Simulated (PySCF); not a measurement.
Compounds:

A. SMILES [C@H](C(C#CC=C)=O)([SiH3])OC
B. SMILES CC#C[Si@@]1(C)C[C@H]1C(=O)O
C. 4-pentyne-2-one

Spectrum 1. ¹³C{¹H} NMR (computed): δ 207.1 (C), 84.2 (C), 80.1 (CH), 36.7 (CH2), 29.5 (CH3).

Spectrum 2. ¹³C{¹H} NMR (computed): δ 179.8 (C), 113.4 (C), 78.9 (C), 18.4 (CH), 9.7 (CH2), 5.9 (CH3), -4.3 (CH3).

Spectrum 3. ¹³C{¹H} NMR (computed): δ 195.6 (C), 146.1 (CH2), 124.3 (CH), 100.5 (C), 94.7 (C), 86.9 (CH), 62.5 (CH3).

PySCF calculation with geometry: GFN2-xTB and NMR shieldings at PBE0/pcSseg-1/GIAO; relativity neglected, in vacuum, one conformer, one averaged value for each set of equivalent atoms.

δ = σ(ref) − σ, references computed at the same level: ¹³C vs TMS. Acid and N–H amide carbonyl carbons lie up to 10 ppm further downfield in solution (hydrogen bonding). Shifts are as computed. Against solution values, carbons near 30 ppm lie about +3 ppm off and those near 130 ppm about +5 ppm. Of 1309 compounds with measured shifts, 239 miss one by over three times the rms of a fit or turn the order of signals round; such compounds aren't used in these exercises.

Match each spectrum to its structure.

## Answers

1–C, 2–B, 3–A.

- Spectrum 1 (C): 5 ¹³C signals; δC 207.1 is a ketone carbonyl carbon; δC 84.2 is an alkyne carbon.
- Spectrum 2 (B): 7 ¹³C signals; δC 179.8 is a carboxylic acid carbon; δC 78.9 is an alkyne carbon.
- Spectrum 3 (A): 7 ¹³C signals; δC 146.1 is a terminal =CH2 carbon; δC 124.3 is an alkene CH.

Run times: 3 timed runs behind this (PBE0/pcSseg-1 NMR shielding; inputs of 12 to 20 atoms) needed 33 s to 1.9 min of wall time each, on one thread of Arm Neoverse N1 or Intel Xeon at 2.7 GHz. The hosts were shared with other jobs, which can slow a run.
